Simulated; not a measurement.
Ag4+, configuration [Kr] 4d7 (the NIST ground configuration). All-electron calculation, non-relativistic Kohn-Sham, LDA (Slater exchange, Perdew-Wang correlation), spin-polarised, spherical densities, point nucleus; open shells are filled with parallel spins first (spin-orbit coupling, left out, can overturn this in heavy ions); relativity is left out, which matters for an element this heavy. Program: a radial shooting solver on a logarithmic mesh with Libxc functionals.

Unscreened Slater integrals over Kohn-Sham orbitals (hartree). They are taken over the spin-up orbitals. Empty in this configuration: 5s.

\begin{tabular}{lr}
integral & value \\ \hline
F0(4d,4d) & 0.76023 \\
F2(4d,4d) & 0.38507 \\
F4(4d,4d) & 0.25428 \\
F0(4d,4p) & 0.82522 \\
F2(4d,4p) & 0.41692 \\
G1(4d,4p) & 0.52940 \\
G3(4d,4p) & 0.32618 \\
F0(4d,4s) & 0.84519 \\
G2(4d,4s) & 0.40032 \\
F0(4d,5s) & 0.48904 \\
G2(4d,5s) & 0.072156 \\
F0(4p,4p) & 0.91037 \\
F2(4p,4p) & 0.47851 \\
F0(4p,4s) & 0.93740 \\
G1(4p,4s) & 0.64044 \\
F0(4p,5s) & 0.50307 \\
G1(4p,5s) & 0.040297 \\
F0(4s,4s) & 0.96729 \\
F0(4s,5s) & 0.50711 \\
G0(4s,5s) & 0.027972 \\
F0(5s,5s) & 0.40739 \\
\end{tabular}

Derived for the open shells (J is the average intra-shell exchange parameter used in DFT+U). 4d: Racah B = F2/49 - 5 F4/441 = 0.004976 hartree, C = 35 F4/441 = 0.02018 hartree, C/B = 4.06, F4/F2 = 0.660, J = (F2 + F4)/14 = 0.04567 hartree.

Cost: the run behind this took 0.17 s of wall time on one thread (processor not recorded).
